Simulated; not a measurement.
Values are calculated unless marked as measured or tabulated.
Question: Ionisation ladder of americium, from Am LXXXIX to Am XCII. Each ion is in the ground configuration listed by NIST, and IE = E(next ion) - E(this ion). Level of theory: non-relativistic Kohn-Sham, TPSS, spin-polarised, spherical densities, point nucleus; open shells are filled with parallel spins first (spin-orbit coupling, left out, can overturn this in heavy ions); meta-GGA in the generalised Kohn-Sham scheme; relativity is left out, which matters for an element this heavy (a radial shooting solver on a logarithmic mesh with Libxc functionals).

species    configuration  IE, Delta-SCF (eV)  -e(HOMO) (eV)   HOMO  <r> HOMO (bohr)
Am LXXXIX   [He] 2s2 2p3                   ?          27719  2p up           0.0544
Am XC       [He] 2s2 2p2               28339          28134  2p up           0.0542
Am XCI      [He] 2s2 2p1               28739          28542  2p up           0.0540
Am XCII         [He] 2s2                   ?          29161     2s           0.0642

Estimate the withheld Delta-SCF values.

Answer: Am LXXXIX: 27927 eV (NIST 28500); Am XCII: 29301 eV (NIST 35100).

Timing: 5 timed runs behind this took 0.05 to 0.06 s of wall time each (median 0.05 s), on one thread (processor not recorded).
